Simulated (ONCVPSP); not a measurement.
**Am: ONCV pseudisation with PBE, fully relativistic reference atom.**

Input for ONCVPSP 4.0.1:

```
# ATOM AND REFERENCE CONFIGURATION
# atsym  z   nc   nv     iexc    psfile
  Am 95.00   12    6        4      upf
#
#   n    l    f
    1    0    2.00
    2    0    2.00
    2    1    6.00
    3    0    2.00
    3    1    6.00
    3    2   10.00
    4    0    2.00
    4    1    6.00
    4    2   10.00
    4    3   14.00
    5    0    2.00
    5    1    6.00
    5    2   10.00
    5    3    6.00
    6    0    2.00
    6    1    6.00
    6    2    1.00
    7    0    2.00
#
# PSEUDOPOTENTIAL AND OPTIMIZATION
# lmax
    3
#
#   l,   rc,      ep,       ncon, nbas, qcut
    0    2.65    0.00    3    7    4.20
    1    2.60    0.00    3    6    6.20
    2    1.15    0.00    4    8   12.90
    3    1.05    0.00    4    7   11.90
#
# LOCAL POTENTIAL
# lloc, lpopt,  rc(5),   dvloc0
    4    5    1.05    4.00
#
# VANDERBILT-KLEINMAN-BYLANDER PROJECTORs
# l, nproj, debl
    0    2    3.10
    1    1    0.40
    2    2    2.20
    3    1    2.70
#
# MODEL CORE CHARGE
# icmod, fcfact, rcfact
    0    0.00    0.00
#
# LOG DERIVATIVE ANALYSIS
# epsh1, epsh2, depsh
   -6.00    5.00    0.04
#
# OUTPUT GRID
# rlmax, drl
    6.00    0.01
#
# TEST CONFIGURATIONS
# ncnf
    4
# nvcnf
#   n    l    f
    6
    5    2   10.00
    5    3    7.00
    6    0    2.00
    6    1    6.00
    6    2    0.00
    7    0    2.00
#
    6
    5    2   10.00
    5    3    7.00
    6    0    2.00
    6    1    6.00
    6    2    0.00
    7    0    1.00
#
    6
    5    2   10.00
    5    3    7.00
    6    0    2.00
    6    1    6.00
    6    2    0.00
    7    0    0.00
#
    6
    5    2   10.00
    5    3    7.00
    6    0    2.00
    6    1    6.00
    6    2    0.00
    7    0    1.50
#
```

Command:

```bash
oncvpspr.x < Am.dat > Am.out
```

Output (shortened: citation, most of the input echo, consistency checks and plot data are left out):

```
ONCVPSP  (Optimized Norm-Conservinng Vanderbilt PSeudopotential)
relativistic version 4.0.1

#   n    l    f        energy (Ha)
    1    0    2.00    -4.6061937D+03
    2    0    2.00    -8.7089581D+02
    2    1    6.00    -6.7496495D+02    -8.4029977D+02
    3    0    2.00    -2.2218159D+02
    3    1    6.00    -1.6991566D+02    -2.0833838D+02
    3    2   10.00    -1.4076347D+02    -1.4840693D+02
    4    0    2.00    -5.7760266D+01
    4    1    6.00    -4.1295931D+01    -5.1476046D+01
    4    2   10.00    -2.9567407D+01    -3.1417485D+01
    4    3   14.00    -1.6071258D+01    -1.6566704D+01
    5    0    2.00    -1.3088004D+01
    5    1    6.00    -8.0874779D+00    -1.0592507D+01
    5    2   10.00    -4.0780776D+00    -4.4519314D+00
    5    3    6.00    -1.9461690D-01    -2.4037377D-01
    6    0    2.00    -1.9741808D+00
    6    1    6.00    -8.3353473D-01    -1.2408448D+00
    6    2    1.00    -6.9881515D-02    -9.0263694D-02
    7    0    2.00    -1.6386049D-01

Reference configufation results
  iterations    30
  all-electron total energy (Ha)   -3.05208281D+04

Begin loop to  construct optimized pseudo wave functions
and semi-local pseudopoentials for all angular momenta

Calculating optimized projector #   1

 for l=   0

    Fraction of norm inside rc  0.990381
    Optimizing pswf for qcut=   4.20 a_B^-1,  ecut=   8.82 Ha
    Residual kinetic energy error=  1.83D-06 Ha

    Energy error per electron        Cutoff
         Ha          eV             Ha
         0.01000     0.27211        2.82
         0.00100     0.02721        3.72
         0.00010     0.00272        4.78
         0.00001     0.00027        7.23

Calculating optimized projector #   2

 for l=   0

    Fraction of norm inside rc  0.160030
    Optimizing pswf for qcut=   4.20 a_B^-1,  ecut=   8.82 Ha
    Residual kinetic energy error=  1.47D-05 Ha

    Energy error per electron        Cutoff
         Ha          eV             Ha
         0.01000     0.27211        2.28
         0.00100     0.02721        3.89
         0.00010     0.00272        7.14
         0.00001     0.00027       10.10

Calculating optimized projector #   1

 for l=   1

    Fraction of norm inside rc  0.902916
    Optimizing pswf for qcut=   6.20 a_B^-1,  ecut=  19.24 Ha
    Residual kinetic energy error=  5.20D-08 Ha

    Energy error per electron        Cutoff
         Ha          eV             Ha
         0.01000     0.27211        4.03
         0.00100     0.02721        9.72
         0.00010     0.00272       12.50
         0.00001     0.00027       14.44

Calculating optimized projector #   1

 for l=   1

    Fraction of norm inside rc  0.964937
    Optimizing pswf for qcut=   6.20 a_B^-1,  ecut=  19.24 Ha
    Residual kinetic energy error=  2.46D-08 Ha

    Energy error per electron        Cutoff
         Ha          eV             Ha
         0.01000     0.27211        5.28
         0.00100     0.02721        6.76
         0.00010     0.00272        8.47
         0.00001     0.00027       13.08

Calculating optimized projector #   1

 for l=   2

    Fraction of norm inside rc  0.868789
    Optimizing pswf for qcut=  12.91 a_B^-1,  ecut=  83.30 Ha
    Residual kinetic energy error=  3.88D-07 Ha

    Energy error per electron        Cutoff
         Ha          eV             Ha
         0.01000     0.27211       40.23
         0.00100     0.02721       48.18
         0.00010     0.00272       54.61
         0.00001     0.00027       59.68

Calculating optimized projector #   2

 for l=   2

    Fraction of norm inside rc  0.024086
    Optimizing pswf for qcut=  12.91 a_B^-1,  ecut=  83.30 Ha
    Residual kinetic energy error=  2.92D-07 Ha

    Energy error per electron        Cutoff
         Ha          eV             Ha
         0.01000     0.27211       30.47
         0.00100     0.02721       40.24
         0.00010     0.00272       47.89
         0.00001     0.00027       54.27

Calculating optimized projector #   1

 for l=   2

    Fraction of norm inside rc  0.890869
    Optimizing pswf for qcut=  12.91 a_B^-1,  ecut=  83.30 Ha
    Residual kinetic energy error=  1.15D-07 Ha

    Energy error per electron        Cutoff
         Ha          eV             Ha
         0.01000     0.27211       43.76
         0.00100     0.02721       52.92
         0.00010     0.00272       60.78
         0.00001     0.00027       67.09

Calculating optimized projector #   2

 for l=   2

    Fraction of norm inside rc  0.028223
    Optimizing pswf for qcut=  12.91 a_B^-1,  ecut=  83.30 Ha
    Residual kinetic energy error=  2.66D-07 Ha

    Energy error per electron        Cutoff
         Ha          eV             Ha
         0.01000     0.27211       33.54
         0.00100     0.02721       44.20
         0.00010     0.00272       52.72
         0.00001     0.00027       59.45

Calculating optimized projector #   1

 for l=   3

    Fraction of norm inside rc  0.400701
    Optimizing pswf for qcut=  11.90 a_B^-1,  ecut=  70.78 Ha
    Residual kinetic energy error=  6.34D-04 Ha

    Energy error per electron        Cutoff
         Ha          eV             Ha
         0.01000     0.27211       55.19
         0.00100     0.02721       68.34
         0.00010     0.00272      154.68
         0.00001     0.00027      187.55

Calculating optimized projector #   1

 for l=   3

    Fraction of norm inside rc  0.424726
    Optimizing pswf for qcut=  11.90 a_B^-1,  ecut=  70.78 Ha
    Residual kinetic energy error=  7.56D-04 Ha

    Energy error per electron        Cutoff
         Ha          eV             Ha
         0.01000     0.27211       56.21
         0.00100     0.02721       69.38
         0.00010     0.00272      158.11
         0.00001     0.00027      189.18

Construct Vanderbilt / Kleinmman-Bylander projectors

B matrix Hermiticity error, ll=  0  kap= -1
   1   2    1.9343D-04

  Orthonormal projector coefficients  1.4225E+01  1.2383E+00

B matrix Hermiticity error, ll=  2  kap= -3
   1   2    7.5762D-04

  Orthonormal projector coefficients  3.8711E+00 -7.1897E-01

B matrix Hermiticity error, ll=  2  kap=  2
   1   2    9.1864D-04

  Orthonormal projector coefficients  3.0941E+00 -1.2071E+00

 Orthonormal scalar projector coefficients, l =  1
  7.5288E+00  4.3513E-02

 Orthonormal spin-orbit projector coefficients, l =  1
 -1.0372E+00  6.3173E-01

 Orthonormal scalar projector coefficients, l =  2
  3.5391E+00 -8.9682E-01  4.0592E-03 -2.7367E-04

 Orthonormal spin-orbit projector coefficients, l =  2
  5.0070E-01  5.4873E-02 -4.8313E-02 -1.1806E-03

 Orthonormal scalar projector coefficients, l =  3
 -3.7317E+00 -1.2084E-04

 Orthonormal spin-orbit projector coefficients, l =  3
  6.8873E-02 -2.1825E-03

Pseudoatom total energy -293.292609

Diagnostic tests using Vanderbilt-Kleinman-Bylander pseudopotentials
  relativistic with J = L +/- 1/2 projectors

   l  kap   rcore       rmatch      e in        delta e    norm test   slope test

   0  -1   2.6534694   2.7340345  -1.9741808   0.0000034   1.0002152   1.0002003
   0  -1   2.6534694   2.7340345  -0.1638605   0.0000068   1.0000432   0.9999362

   1  -2   2.6062744   2.6854065  -0.8335347  -0.0000012   0.9999972   0.9999998
   1   1   2.6062744   2.6854065  -1.2408448  -0.0000001   1.0000010   0.9999951

   2  -3   1.1553000   1.1903774  -4.0780776  -0.0000296   1.0003986   1.0004712
   2   2   1.1553000   1.1903774  -4.4519314   0.0000451   1.0004334   1.0004489
   2  -3   1.1553000   1.1903774  -0.0698815   0.0000175   1.0002046   1.0001836
   2   2   1.1553000   1.1903774  -0.0902637   0.0000628   1.0004038   1.0003715

   3  -4   1.0561487   1.0882156  -0.1946169   0.0000349   1.0000242   1.0001469
   3   3   1.0561487   1.0882156  -0.2403738   0.0002744   1.0000721   0.9997125

Diagnostic tests using Vanderbilt-Kleinman-Bylander pseudopotentials
  relativistic with scalar and spin-orbit non-local projectors

   l  kap   rcore       rmatch      e in        delta e    norm test   slope test

   0  -1   2.6534694   2.7340345  -1.9741808   0.0000034   1.0002152   1.0002003
   0  -1   2.6534694   2.7340345  -0.1638605   0.0000068   1.0000432   0.9999362

   1  -2   2.6062744   2.6854065  -0.8335347  -0.0000012   0.9999972   0.9999998
   1   1   2.6062744   2.6854065  -1.2408448  -0.0000001   1.0000010   0.9999951

   2  -3   1.1553000   1.1903774  -4.0780776  -0.0000233   1.0004007   1.0004746
   2   2   1.1553000   1.1903774  -4.4519314   0.0000504   1.0004356   1.0004521
   2  -3   1.1553000   1.1903774  -0.0698815   0.0000177   1.0002072   1.0001841
   2   2   1.1553000   1.1903774  -0.0902637   0.0000631   1.0004076   1.0003722

   3  -4   1.0561487   1.0882156  -0.1946169   0.0000488   1.0000288   1.0002053
   3   3   1.0561487   1.0882156  -0.2403738   0.0002891   1.0000760   0.9997618

Ghost test for J = L + 1/2

 Testing for bound ghosts
   n   l    E NL Schr. Eq   E Basis Diag.   E Cutoff

       0                       -6.428584     27.29  WARNING - GHOST(-)
   1   0       -1.974177       -1.974125     27.29
   2   0       -0.163854       -0.157831     27.29

       1                       -3.980713     14.96  WARNING - GHOST(-)
   2   1       -0.833536       -0.833479     14.96

   3   2       -4.078107       -4.078101    259.49
   4   2       -0.069864        0.207670    259.49

   4   3       -0.194582       -0.166970    192.69

 Testing for highly-localized positive-energy ghosts
       l    <radius>/rc     E Basis Diag.   E Cutoff

Ghost test for J = L - 1/2

 Testing for bound ghosts
   n   l    E NL Schr. Eq   E Basis Diag.   E Cutoff

       0                       -6.428584     27.29  WARNING - GHOST(-)
   1   0       -1.974177       -1.974125     27.29
   2   0       -0.163854       -0.157831     27.29

       1                       -2.516934     14.96  WARNING - GHOST(-)
   2   1       -1.240845       -1.240697     14.96

   3   2       -4.451886       -4.451881    259.49
   4   2       -0.090201        0.150537    259.49

   4   3       -0.240099       -0.216601    192.69

 Testing for highly-localized positive-energy ghosts
       l    <radius>/rc     E Basis Diag.   E Cutoff

Test configuration 0

   n   l kap    f        eae           eps        diff
   1   0  -1  2.0000-4606.19365716
   2   0  -1  2.0000 -870.89581043
   2   1  -2  4.0000 -674.96495107
   2   1   1  2.0000 -840.29977281
   3   0  -1  2.0000 -222.18159355
   3   1  -2  4.0000 -169.91565632
   3   1   1  2.0000 -208.33837863
   3   2  -3  6.0000 -140.76347372
   3   2   2  4.0000 -148.40692970
   4   0  -1  2.0000  -57.76026573
   4   1  -2  4.0000  -41.29593086
   4   1   1  2.0000  -51.47604584
   4   2  -3  6.0000  -29.56740680
   4   2   2  4.0000  -31.41748504
   4   3  -4  8.0000  -16.07125774
   4   3   3  6.0000  -16.56670410
   5   0  -1  2.0000  -13.08800359
   5   1  -2  4.0000   -8.08747786
   5   1   1  2.0000  -10.59250659
   5   2  -3  6.0000   -4.07807755   -4.07810711   -2.96E-05
   5   2   2  4.0000   -4.45193138   -4.45188631    4.51E-05
   5   3  -4  3.4286   -0.19461690   -0.19458200    3.49E-05
   5   3   3  2.5714   -0.24037377   -0.24009934    2.74E-04
   6   0  -1  2.0000   -1.97418076   -1.97417733    3.42E-06
   6   1  -2  4.0000   -0.83353473   -0.83353591   -1.18E-06
   6   1   1  2.0000   -1.24084477   -1.24084491   -1.48E-07
   6   2  -3  0.6000   -0.06988152   -0.06986399    1.75E-05
   6   2   2  0.4000   -0.09026369   -0.09020093    6.28E-05
   7   0  -1  2.0000   -0.16386049   -0.16385366    6.83E-06

    Total energies and differences
      AE_ref= -3.05208281E+04  AE_tst= -3.05208281E+04  dif=  0.00E+00
      PS_ref= -2.93292609E+02  PS_tst= -2.93292609E+02  dif= -7.96E-13
      PSP excitation error=  7.96E-13

Test configuration 1

   n   l kap    f        eae           eps        diff
   1   0  -1  2.0000-4606.03663382
   2   0  -1  2.0000 -870.73047020
   2   1  -2  4.0000 -674.79957175
   2   1   1  2.0000 -840.13647594
   3   0  -1  2.0000 -222.00589772
   3   1  -2  4.0000 -169.73978609
   3   1   1  2.0000 -208.16330136
   3   2  -3  6.0000 -140.58810748
   3   2   2  4.0000 -148.23195936
   4   0  -1  2.0000  -57.58567034
   4   1  -2  4.0000  -41.12171772
   4   1   1  2.0000  -51.30148391
   4   2  -3  6.0000  -29.39313616
   4   2   2  4.0000  -31.24316682
   4   3  -4  8.0000  -15.89593679
   4   3   3  6.0000  -16.39132736
   5   0  -1  2.0000  -12.91539761
   5   1  -2  4.0000   -7.91911400
   5   1   1  2.0000  -10.42081941
   5   2  -3  6.0000   -3.91661278   -3.91696826   -3.55E-04
   5   2   2  4.0000   -4.28865328   -4.28875215   -9.89E-05
   5   3  -4  4.0000   -0.07144372   -0.07271542   -1.27E-03
   5   3   3  3.0000   -0.11377498   -0.11481963   -1.04E-03
   6   0  -1  2.0000   -1.85843843   -1.84772186    1.07E-02
   6   1  -2  4.0000   -0.74897272   -0.74880951    1.63E-04
   6   1   1  2.0000   -1.13809447   -1.13589934    2.20E-03
   6   2  -3  0.0000   -0.03864445   -0.03864445    0.00E+00
   6   2   2  0.0000   -0.05355840   -0.05355840    0.00E+00
   7   0  -1  2.0000   -0.14314734   -0.14285572    2.92E-04

    Total energies and differences
      AE_ref= -3.05208281E+04  AE_tst= -3.05209178E+04  dif= -8.97E-02
      PS_ref= -2.93292609E+02  PS_tst= -2.93382714E+02  dif= -9.01E-02
      PSP excitation error=  3.78E-04

Test configuration 2

   n   l kap    f        eae           eps        diff
   1   0  -1  2.0000-4606.26667240
   2   0  -1  2.0000 -870.95917481
   2   1  -2  4.0000 -675.02824465
   2   1   1  2.0000 -840.36541336
   3   0  -1  2.0000 -222.23353624
   3   1  -2  4.0000 -169.96740326
   3   1   1  2.0000 -208.39100238
   3   2  -3  6.0000 -140.81575722
   3   2   2  4.0000 -148.45964749
   4   0  -1  2.0000  -57.81342612
   4   1  -2  4.0000  -41.34949835
   4   1   1  2.0000  -51.52924124
   4   2  -3  6.0000  -29.62090120
   4   2   2  4.0000  -31.47093058
   4   3  -4  8.0000  -16.12359736
   4   3   3  6.0000  -16.61898338
   5   0  -1  2.0000  -13.14324655
   5   1  -2  4.0000   -8.14728062
   5   1   1  2.0000  -10.64873716
   5   2  -3  6.0000   -4.14525348   -4.14660214   -1.35E-03
   5   2   2  4.0000   -4.51716596   -4.51837741   -1.21E-03
   5   3  -4  4.0000   -0.30081148   -0.30220058   -1.39E-03
   5   3   3  3.0000   -0.34344462   -0.34464656   -1.20E-03
   6   0  -1  2.0000   -2.09023825   -2.07888884    1.13E-02
   6   1  -2  4.0000   -0.98063363   -0.97997160    6.62E-04
   6   1   1  2.0000   -1.37026950   -1.36757693    2.69E-03
   6   2  -3  0.0000   -0.24004894   -0.24004894    0.00E+00
   6   2   2  0.0000   -0.26050590   -0.26050590    0.00E+00
   7   0  -1  1.0000   -0.33240113   -0.33182013    5.81E-04

    Total energies and differences
      AE_ref= -3.05208281E+04  AE_tst= -3.05206820E+04  dif=  1.46E-01
      PS_ref= -2.93292609E+02  PS_tst= -2.93147465E+02  dif=  1.45E-01
      PSP excitation error=  8.70E-04

Test configuration 3

   n   l kap    f        eae           eps        diff
   1   0  -1  2.0000-4606.53430229
   2   0  -1  2.0000 -871.22485202
   2   1  -2  4.0000 -675.29386572
   2   1   1  2.0000 -840.63140562
   3   0  -1  2.0000 -222.49774856
   3   1  -2  4.0000 -170.23158240
   3   1   1  2.0000 -208.65529966
   3   2  -3  6.0000 -141.07998017
   3   2   2  4.0000 -148.72392302
   4   0  -1  2.0000  -58.07776211
   4   1  -2  4.0000  -41.61385401
   4   1   1  2.0000  -51.79357888
   4   2  -3  6.0000  -29.88523164
   4   2   2  4.0000  -31.73526323
   4   3  -4  8.0000  -16.38778925
   4   3   3  6.0000  -16.88317081
   5   0  -1  2.0000  -13.40758348
   5   1  -2  4.0000   -8.41196558
   5   1   1  2.0000  -10.91314911
   5   2  -3  6.0000   -4.41044545   -4.41374149   -3.30E-03
   5   2   2  4.0000   -4.78221972   -4.78560317   -3.38E-03
   5   3  -4  4.0000   -0.56564476   -0.56737475   -1.73E-03
   5   3   3  3.0000   -0.60870209   -0.61031850   -1.62E-03
   6   0  -1  2.0000   -2.35839605   -2.34662883    1.18E-02
   6   1  -2  4.0000   -1.24606765   -1.24472066    1.35E-03
   6   1   1  2.0000   -1.63799812   -1.63472700    3.27E-03
   6   2  -3  0.0000   -0.47369658   -0.47369658    0.00E+00
   6   2   2  0.0000   -0.49893548   -0.49893548    0.00E+00
   7   0  -1  0.0000   -0.54363024   -0.54363024    0.00E+00

    Total energies and differences
      AE_ref= -3.05208281E+04  AE_tst= -3.05202452E+04  dif=  5.83E-01
      PS_ref= -2.93292609E+02  PS_tst= -2.92711371E+02  dif=  5.81E-01
      PSP excitation error=  1.60E-03

Test configuration 4

   n   l kap    f        eae           eps        diff
   1   0  -1  2.0000-4606.14636184
   2   0  -1  2.0000 -870.83961320
   2   1  -2  4.0000 -674.90870225
   2   1   1  2.0000 -840.24572476
   3   0  -1  2.0000 -222.11455963
   3   1  -2  4.0000 -169.84843886
   3   1   1  2.0000 -208.27199166
   3   2  -3  6.0000 -140.69677515
   3   2   2  4.0000 -148.34064439
   4   0  -1  2.0000  -57.69438889
   4   1  -2  4.0000  -41.23044900
   4   1   1  2.0000  -51.41020323
   4   2  -3  6.0000  -29.50186080
   4   2   2  4.0000  -31.35189048
   4   3  -4  8.0000  -16.00461373
   4   3   3  6.0000  -16.50000207
   5   0  -1  2.0000  -13.02417079
   5   1  -2  4.0000   -8.02803977
   5   1   1  2.0000  -10.52962568
   5   2  -3  6.0000   -4.02576765   -4.02651661   -7.49E-04
   5   2   2  4.0000   -4.39774646   -4.39828622   -5.40E-04
   5   3  -4  4.0000   -0.18107279   -0.18238531   -1.31E-03
   5   3   3  3.0000   -0.22353858   -0.22464005   -1.10E-03
   6   0  -1  2.0000   -1.96914891   -1.95810599    1.10E-02
   6   1  -2  4.0000   -0.85987645   -0.85949277    3.84E-04
   6   1   1  2.0000   -1.24906308   -1.24663837    2.42E-03
   6   2  -3  0.0000   -0.13453911   -0.13453911    0.00E+00
   6   2   2  0.0000   -0.15243064   -0.15243064    0.00E+00
   7   0  -1  1.5000   -0.23464364   -0.23421323    4.30E-04

    Total energies and differences
      AE_ref= -3.05208281E+04  AE_tst= -3.05208236E+04  dif=  4.49E-03
      PS_ref= -2.93292609E+02  PS_tst= -2.93288731E+02  dif=  3.88E-03
      PSP excitation error=  6.13E-04
```

Note: ghosts flagged at negative energy: s at -174.9 eV, p3/2 at -108.3 eV, p1/2 at -68.5 eV; no localised positive-energy state flagged. A true bound ghost makes a file unfit for plane-wave use.

The run took about 8.2 s on one core of a shared server CPU.
